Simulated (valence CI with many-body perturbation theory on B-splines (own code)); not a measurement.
# E1 transitions of Rg105+

Calculated by relativistic CI+MBPT: four valence electrons over a frozen Dirac-Fock core [He], radial functions for each j: 11 s, 11 p, 10 d, 8 f, 5 g, 2 h, with the one-electron correlation potential Σ1, the two-electron term Σ2, the three-electron term Σ3, Breit, model QED; selected CI, second order for the rest, scaled by the run's own slope (own B-spline code, finite nucleus).

The last digits are not significant, and no measured levels were compared; by estimate large intervals hold to a few tenths of a per cent, small ones and those within an open d or f shell to about a per cent. Among the levels kept, up to 1600 cm⁻¹ of a level comes from second order outside the variational space, and about a tenth of that is noise between levels of different J, which matters for small intervals. The start configuration was taken from a lighter ion of the sequence.

Lines 51 to 100 of 591 in falling wavelength, among levels below 3190.7 Ry, chosen from the strongest by gf and those to the six lowest levels. Wavelengths and rates use the calculated energies. Electric multipoles are in the length gauge, E1 and E2 with the static RPA response of the core. Weak lines are less certain than strong ones. Lines between different terms over intervals too small for the method are left out, as are lines whose strength nearly cancels. The highest levels of a list are the least certain.

Levels are named by their leading jj configuration (3d3/2^4 stands for four electrons in 3d with j = 3/2), which in mixed levels can hold well under half, so a name can repeat and another be missing. Letters in brackets count levels of one name in rising energy.

| λ vac (Å) | Upper | Lower | A (s⁻¹) | log gf | Branch % |
| --- | --- | --- | --- | --- | --- |
| 57.43 | (2s 2p1/2 2p3/2 3p1/2) J=2 [b] | (2s 2p1/2 2p3/2 3s) J=2 [b] | 4.26e+09 | -1.98 | 0.0 |
| 54.04 | (2s 2p1/2 2p3/2 3p1/2) J=1 [c] | (2s 2p1/2 2p3/2 3s) J=1 [c] | 3.99e+09 | -2.28 | 0.0 |
| 53.21 | (2p1/2^2 2p3/2 3p1/2) J=2 | (2s 2p1/2^2 4p3/2) J=1 | 2.19e+09 | -2.33 | 0.0 |
| 52.75 | (2s 2p1/2 2p3/2 3p1/2) J=1 [c] | (2s 2p1/2 2p3/2 3s) J=2 [c] | 2.02e+10 | -1.60 | 0.0 |
| 50.69 | (2s 2p1/2 2p3/2 3p1/2) J=2 [b] | (2s 2p1/2 2p3/2 3s) J=1 [a] | 5.82e+09 | -1.95 | 0.0 |
| 48.74 | (2s 2p1/2 2p3/2 3p1/2) J=1 [c] | (2s 2p1/2 2p3/2 3s) J=0 | 6.49e+09 | -2.16 | 0.0 |
| 48.11 | (2s 2p1/2 2p3/2 3p1/2) J=2 [c] | (2s 2p1/2 2p3/2 3s) J=2 [b] | 3.75e+09 | -2.19 | 0.0 |
| 47.79 | (2s 2p1/2 2p3/2 3p1/2) J=1 [c] | (2s 2p1/2 2p3/2 3s) J=1 [b] | 1.41e+10 | -1.84 | 0.0 |
| 47.47 | (2s^2 2p1/2 3p1/2) J=0 | (2s^2 2p1/2 3s) J=1 | 5.96e+10 | -1.70 | 0.1 |
| 46.84 | (2s 2p1/2 2p3/2 3p1/2) J=2 [b] | (2s 2p1/2 2p3/2 3s) J=3 | 3.40e+10 | -1.25 | 0.0 |
| 42.77 | (2s^2 2p1/2 4f5/2) J=2 | (2s^2 2p1/2 4d3/2) J=1 | 1.99e+11 | -0.56 | 0.0 |
| 42.38 | (2s 2p1/2^2 4f5/2) J=3 | (2s 2p1/2^2 4d3/2) J=2 | 2.29e+11 | -0.36 | 0.0 |
| 42.04 | (2s 2p1/2^2 4f5/2) J=2 | (2s 2p1/2^2 4d3/2) J=2 | 2.40e+10 | -1.50 | 0.0 |
| 42.00 | (2s 2p1/2^2 4f5/2) J=2 | (2s 2p1/2^2 4d3/2) J=1 | 2.12e+11 | -0.55 | 0.0 |
| 41.77 | (2s 2p1/2 2p3/2 3p1/2) J=2 [b] | (2s 2p1/2 2p3/2 3s) J=2 [a] | 6.64e+09 | -2.06 | 0.0 |
| 41.34 | (2s^2 2p1/2 4f5/2) J=3 | (2s^2 2p1/2 4d3/2) J=2 | 2.46e+11 | -0.35 | 0.0 |
| 41.15 | (2s^2 2p1/2 4f5/2) J=2 | (2s^2 2p1/2 4d3/2) J=2 | 2.48e+10 | -1.50 | 0.0 |
| 40.44 | (2s 2p1/2 2p3/2 3p1/2) J=2 [c] | (2s 2p1/2 2p3/2 3s) J=3 | 3.12e+09 | -2.42 | 0.0 |
| 39.87 | (2s 2p1/2 2p3/2 3p1/2) J=2 [a] | (2s^2 2p3/2 3p1/2) J=1 | 5.41e+09 | -2.19 | 0.0 |
| 39.84 | (2s^2 2p1/2 4d5/2) J=2 | (2s^2 2p1/2 4p3/2) J=2 | 3.76e+10 | -1.35 | 0.0 |
| 39.78 | (2s^2 2p1/2 4d5/2) J=3 | (2s^2 2p1/2 4p3/2) J=2 | 3.87e+11 | -0.19 | 0.0 |
| 39.23 | (2s 2p1/2^2 4d5/2) J=3 | (2s 2p1/2^2 4p3/2) J=2 | 4.85e+11 | -0.11 | 0.0 |
| 39.13 | (2s^2 2p1/2 4d5/2) J=2 | (2s^2 2p1/2 4p3/2) J=1 | 3.97e+11 | -0.34 | 0.0 |
| 38.08 | (2s 2p1/2^2 4d5/2) J=2 | (2s 2p1/2^2 4p3/2) J=2 | 4.95e+10 | -1.27 | 0.0 |
| 37.93 | (2s 2p1/2^2 4d5/2) J=2 | (2s 2p1/2^2 4p3/2) J=1 | 4.50e+11 | -0.31 | 0.0 |
| 37.15 | (2s 2p1/2 2p3/2 3p1/2) J=3 | (2s^2 2p3/2 3p1/2) J=2 | 9.72e+09 | -1.85 | 0.0 |
| 36.87 | (2s 2p1/2 2p3/2 3s) J=2 [a] | (2s^2 2p3/2 3s) J=2 | 3.88e+09 | -2.40 | 0.0 |
| 33.66 | (2s 2p1/2 2p3/2 3s) J=3 | (2s^2 2p3/2 3s) J=2 | 6.18e+09 | -2.13 | 0.0 |
| 33.14 | (2s^2 2p1/2 4d5/2) J=2 | (2s 2p1/2 2p3/2 3s) J=2 [b] | 1.27e+10 | -1.98 | 0.0 |
| 33.10 | (2s^2 2p1/2 4d5/2) J=3 | (2s 2p1/2 2p3/2 3s) J=2 [b] | 1.28e+11 | -0.83 | 0.0 |
| 32.67 | (2s 2p1/2 2p3/2 3p1/2) J=1 [c] | (2s 2p1/2 2p3/2 3s) J=2 [b] | 5.47e+09 | -2.58 | 0.0 |
| 31.28 | (2s 2p1/2 2p3/2^2) J=2 [a] | (2s^2 2p3/2^2) J=2 | 3.96e+09 | -2.54 | 0.0 |
| 31.03 | (2s 2p1/2 2p3/2 3s) J=2 [b] | (2s^2 2p3/2 3s) J=1 | 7.43e+09 | -2.27 | 0.0 |
| 30.78 | (2s^2 2p1/2 4d5/2) J=2 | (2s 2p1/2 2p3/2 3s) J=1 [a] | 7.27e+10 | -1.29 | 0.0 |
| 29.49 | (2p1/2^2 2p3/2 3p1/2) J=2 | (2s 2p1/2 2p3/2 3p1/2) J=1 [c] | 1.23e+10 | -2.10 | 0.0 |
| 29.39 | (2s 2p1/2^2 3p1/2) J=1 | (2s^2 2p1/2 3p1/2) J=0 | 1.47e+10 | -2.24 | 0.0 |
| 28.66 | (2s 2p1/2 2p3/2^2) J=3 | (2s^2 2p3/2^2) J=2 | 1.65e+10 | -1.85 | 0.0 |
| 27.84 | (2s 2p1/2 2p3/2 3p1/2) J=2 [b] | (2s^2 2p3/2 3p1/2) J=1 | 8.31e+09 | -2.32 | 0.0 |
| 25.88 | (2p1/2 2p3/2^3) J=2 | (2s 2p3/2^3) J=1 | 2.13e+10 | -1.97 | 0.0 |
| 25.48 | (2s 2p1/2^2 4p1/2) J=1 | (2s^2 2p1/2 4p1/2) J=0 | 1.34e+10 | -2.41 | 0.0 |
| 25.39 | (2s 2p1/2 2p3/2 3p1/2) J=1 [b] | (2s^2 2p3/2 3p1/2) J=1 | 1.47e+10 | -2.37 | 0.0 |
| 25.29 | (2s 2p1/2 2p3/2 3p1/2) J=2 [c] | (2s^2 2p3/2 3p1/2) J=2 | 2.38e+10 | -1.94 | 0.0 |
| 25.28 | (2s 2p1/2 2p3/2 3p1/2) J=0 | (2s^2 2p3/2 3p1/2) J=1 | 2.63e+10 | -2.60 | 0.0 |
| 25.24 | (2s 2p1/2 2p3/2 3p1/2) J=1 [b] | (2s^2 2p3/2 3p1/2) J=2 | 9.42e+09 | -2.57 | 0.0 |
| 24.83 | (2s 2p1/2^2 3d3/2) J=2 | (2s^2 2p1/2 3d3/2) J=1 | 2.35e+10 | -1.96 | 0.0 |
| 24.60 | (2s 2p1/2^2 4p3/2) J=1 | (2s^2 2p1/2 4p3/2) J=2 | 2.12e+10 | -2.24 | 0.0 |
| 24.54 | (2s 2p1/2^2 4p3/2) J=2 | (2s^2 2p1/2 4p3/2) J=2 | 2.66e+10 | -1.92 | 0.0 |
| 24.51 | (2s 2p1/2^2 4d3/2) J=2 | (2s^2 2p1/2 4d3/2) J=1 | 3.21e+10 | -1.84 | 0.0 |
| 24.39 | (2s 2p1/2^2 3d5/2) J=3 | (2s^2 2p1/2 3d5/2) J=2 | 4.25e+10 | -1.58 | 0.0 |
| 24.39 | (2s 2p1/2^2 3d5/2) J=3 | (2s^2 2p1/2 3d5/2) J=3 | 2.14e+10 | -1.87 | 0.0 |

The calculation behind this took 1.9 min of wall time on one thread of Arm Neoverse V1. The host was shared with other jobs, which can slow a run.
